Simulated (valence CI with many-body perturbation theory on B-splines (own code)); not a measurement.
**Fm LXX in three bases**

Calculated by configuration interaction combined with many-body perturbation theory (CI+MBPT): three valence electrons over a frozen Dirac-Fock core [Ar] 3d10, radial functions for each j: 9 s, 9 p, 8 d, 6 f, 3 g, 1 h, with the one-electron correlation potential Σ1 (screened to all orders), the two-electron term Σ2, the three-electron term Σ3, Breit, model QED; selected single and double excitations, second order for the rest, scaled by the run's own slope (own B-spline code, finite nucleus).

The last digits are not significant, and no measured levels were compared; by estimate large intervals hold to a few tenths of a per cent, small ones and those within an open d or f shell to about a per cent.

The reference run has the lowest level (4s^2 4p1/2) J=1/2 and an ionisation energy of 5517.23 eV. Its largest variational space holds 9220 state functions.

Levels are named by their leading jj configuration (3d3/2^4 stands for four electrons in 3d with j = 3/2), which in mixed levels can hold well under half, so a name can repeat and another be missing. Letters in brackets count levels of one name in rising energy.

Changed runs:
A. basis 6 s, 6 p, 5 d, 3 f, 1 g
B. basis 5 s, 5 p, 4 d, 2 f

Excitation energies of the reference run in cm⁻¹, and shifts in cm⁻¹:

| Level | Reference | A | B |
| --- | --- | --- | --- |
| (4s 4p1/2^2) J=1/2 | 1395940 | -1.5 | +68 |
| (4s^2 4p3/2) J=3/2 | 4039080 | -74 | -207 |
| (4s 4p1/2 4p3/2) J=3/2 [a] | 5254480 | -238 | -815 |
| (4s 4p1/2 4p3/2) J=5/2 | 5365030 | -81 | -230 |
| (4s 4p1/2 4p3/2) J=3/2 [b] | 5506010 | -13 | +75 |
| (4s 4p1/2 4p3/2) J=1/2 | 5528170 | -15 | +98 |
| (4s^2 4d3/2) J=3/2 | 6134770 | +82 | +773 |
| (4p1/2^2 4p3/2) J=3/2 | 6893020 | -90 | -190 |
| (4s^2 4d5/2) J=5/2 | 6907390 | +18 | +521 |
| (4s 4p1/2 4d3/2) J=3/2 [a] | 7243370 | -221 | -514 |
| (4s 4p1/2 4d3/2) J=5/2 | 7349550 | -73 | +82 |
| (4s 4p1/2 4d3/2) J=1/2 | 7510630 | +39 | +740 |
| Ionisation energy (eV) | 5517.23 | -0.037 | -0.11 |

Run times: 3 timed runs behind this needed 22 to 35 s of wall time each, on one thread of Arm Neoverse V1. The hosts were shared with other jobs.
